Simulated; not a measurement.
Neutral hydrogen, configuration 1s0.75 2p0.25 (fractional occupations, a model configuration). Calculated with a radial shooting solver on a logarithmic mesh with Libxc functionals: non-relativistic Kohn-Sham, r2SCAN, spin-polarised, spherical densities, point nucleus; open shells are filled with parallel spins first; meta-GGA in the generalised Kohn-Sham scheme.

Normalised radial functions P(r) = r R(r), r in bohr:

```
   r/bohr * 1s up, o 2p up (the largest magnitude, 0.754, reaches the edge; | marks zero, & curves that meet)
  0.06166 o        *
  0.06897 o         *
  0.07653 o          *
  0.08492 o           *
  0.09423 o            *
   0.1046 o              *
   0.1169 o               *
   0.1298 o                 *
    0.144 o                  *
   0.1598 o                    *
   0.1773 o                      *
   0.1983 o                        *
     0.22 o                          *
   0.2441 o                             *
   0.2709 o                               *
    0.303 o                                 *
   0.3362 o                                    *
   0.3731 o                                      *
   0.4139 |o                                        *
   0.4593 |o                                          *
   0.5137 |o                                             *
     0.57 |o                                               *
   0.6325 |o                                                 *
   0.7018 |o                                                   *
   0.7788 | o                                                   *
   0.8711 | o                                                    *
   0.9665 | o                                                    *
    1.072 |  o                                                   *
     1.19 |  o                                                  *
     1.32 |   o                                               *
    1.477 |   o                                            *
    1.639 |    o                                        *
    1.818 |    o                                    *
    2.018 |     o                               *
    2.239 |      o                         *
    2.504 |       o                   *
    2.779 |       o               *
    3.083 |        o         *
    3.421 |         o    *
    3.796 |          &
    4.246 |       *    o
    4.711 |     *       o
    5.228 |   *          o
    5.801 | *              o
    6.436 |*                o
    7.199 |*                  o
    7.988 *                    o
    8.864 *                    o
    9.835 *                     o
       11 *                    o
    12.21 *                   o
    13.54 *                  o
    15.03 *                o
    16.68 *             o
    18.65 *          o
     20.7 *       o
    22.96 *     o
    25.48 *   o
    28.27 * o
    31.63 *o
    35.09 *o
    38.94 &
```

1s up: eigenvalue -10.310 eV, 0 radial nodes, <r> = 1.43 bohr, 90 % of the charge inside 2.55 bohr. 2p up: eigenvalue -0.502 eV, 0 radial nodes, <r> = 11.3 bohr, 90 % of the charge inside 17.6 bohr.

The calculation behind this took 0.1 s (wall time) on one thread (processor not recorded).
